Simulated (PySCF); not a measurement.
Geometry:
```csv
atom,x (Å),y (Å),z (Å)
Cu1,0.012,-0.020,-1.315
N2,0.005,-0.036,0.563
C3,-0.002,-0.035,1.717
C4,-0.010,-0.033,3.163
H5,-0.929,0.448,3.530
H6,0.862,0.521,3.540
H7,0.027,-1.065,3.538
C8,0.028,0.021,-3.261
F9,-1.053,-0.560,-3.849
F10,1.098,-0.607,-3.820
F11,0.061,1.281,-3.775
```

- PBE0-D3(BJ)/def2-SVP geometry
- σ from GIAO-B3LYP/pcSseg-1 (pcSseg-2 on Cu)
- code: PySCF
- one computed conformer, one averaged value for each set of equivalent atoms, non-relativistic, in vacuum

δ = σ(ref) − σ, references computed at the same level: 13C and 1H against TMS; 15N vs NH3; 19F against CFCl3.

```tsv
atoms	nucleus	count	δ (ppm)
C8	13C	1	?
N2	15N	1	?
C4	13C	1	0.7
F9/F10/F11	19F	3	-44.3
H5/H6/H7	1H	3	2.19
C3	13C	1	115.2
```

**Question.** Fill in the missing shifts.

**Answer.** 
- C8: 152.4 ppm, carbon bonded to Cu, 3 F
- N2: 236.5 ppm, nitrogen bonded to C, Cu

Shifts are as computed, not scaled to solution data. Of 1309 compounds with measured shifts, 239 miss one by over three times the rms of a fit or turn the order of signals round; such compounds aren't used in these exercises. Unscaled 19F shifts against computed CFCl3 carry errors that often reach 10 to 50 ppm. Experimental scales use liquid or dissolved standards, which lie at an offset from isolated NH3 (liquid NH3: subtract about 20 ppm). Unscaled 15N shifts of sp2 nitrogen come out 20 to 40 ppm too high even then.

Timing: the B3LYP/pcSseg-1 Cu:pcSseg-2 NMR shielding run behind this (11 atoms in its input) took 34 s on one thread of Arm Neoverse V1, with a peak memory of 1.2 GiB. The host was shared with other jobs, which can slow a run.
